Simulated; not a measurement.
Species: Gd III. Configuration: [Kr] 4d10 4f7.5 5s2 5p5.5 5d1 (fractional occupations, a model configuration).

Calculated with a radial shooting solver on a logarithmic mesh with Libxc functionals: non-relativistic Kohn-Sham, PBEsol, spin-polarised, spherical densities, point nucleus; open shells are filled with parallel spins first (spin-orbit coupling, left out, can overturn this in heavy ions); relativity is left out, which matters for an element this heavy.

Energy parts (hartree):
total: -10819.2165
kinetic: 10815.6990
electron-nucleus: -25649.4529
Hartree: 4250.1689
exchange-correlation: -235.6314

Orbitals (lengths in bohr, moments of r in powers of bohr; <r^-3> diverges for s and p1/2):
\begin{tabular}{lrrrrrr}
orbital & occ. & eigenvalue (hartree) & <r^2> & <1/r> & <r^-3> & <r> \\ \hline
1s up & 1 & -1729.844 & 0.0007514 & 63.44 & - & 0.02371 \\
1s down & 1 & -1729.843 & 0.0007514 & 63.44 & - & 0.02371 \\
2s up & 1 & -275.8223 & 0.01195 & 14.75 & - & 0.1009 \\
2s down & 1 & -275.8165 & 0.01195 & 14.75 & - & 0.1009 \\
2p up & 3 & -262.4674 & 0.008886 & 14.77 & 8944 & 0.08560 \\
2p down & 3 & -262.4632 & 0.008885 & 14.77 & 8944 & 0.08559 \\
3s up & 1 & -61.17902 & 0.07748 & 5.557 & - & 0.2608 \\
3s down & 1 & -61.06654 & 0.07734 & 5.563 & - & 0.2605 \\
3p up & 3 & -55.22699 & 0.07254 & 5.498 & 1818 & 0.2505 \\
3p down & 3 & -55.12408 & 0.07238 & 5.504 & 1823 & 0.2502 \\
3d up & 5 & -44.12285 & 0.05798 & 5.398 & 311.1 & 0.2223 \\
3d down & 5 & -44.04734 & 0.05781 & 5.404 & 311.9 & 0.2220 \\
4s up & 1 & -12.46235 & 0.3903 & 2.371 & - & 0.5883 \\
4s down & 1 & -12.25144 & 0.3905 & 2.369 & - & 0.5885 \\
4p up & 3 & -10.13860 & 0.4122 & 2.277 & 401.1 & 0.6022 \\
4p down & 3 & -9.92820 & 0.4126 & 2.275 & 399.9 & 0.6025 \\
4d up & 5 & -5.99564 & 0.4716 & 2.071 & 57.74 & 0.6378 \\
4d down & 5 & -5.78621 & 0.4733 & 2.068 & 57.47 & 0.6388 \\
4f up & 7 & -0.95944 & 0.8962 & 1.561 & 8.529 & 0.8330 \\
4f down & 0.5 & -0.76471 & 0.9863 & 1.529 & 8.239 & 0.8648 \\
5s up & 1 & -2.11097 & 2.269 & 0.9228 & - & 1.421 \\
5s down & 1 & -1.98948 & 2.335 & 0.9071 & - & 1.441 \\
5p up & 3 & -1.47966 & 2.863 & 0.8173 & 55.27 & 1.591 \\
5p down & 2.5 & -1.37420 & 2.978 & 0.7993 & 52.04 & 1.621 \\
5d up & 1 & -0.59257 & 6.107 & 0.5597 & 3.995 & 2.291 \\
5d down & 0 & -0.52529 & 6.682 & 0.5342 & 3.508 & 2.394 \\
6s up & 0 & -0.52196 & 14.07 & 0.3571 & - & 3.549 \\
6s down & 0 & -0.48047 & 14.64 & 0.3492 & - & 3.620 \\
6p up & 0 & -0.38847 & 19.74 & 0.3005 & 7.551 & 4.202 \\
\end{tabular}

The highest occupied level is 5d up at -16.125 eV. The electron density at the nucleus is 1.865e+05 e/bohr^3.

The run behind this took 0.25 s of wall time on one thread (processor not recorded).
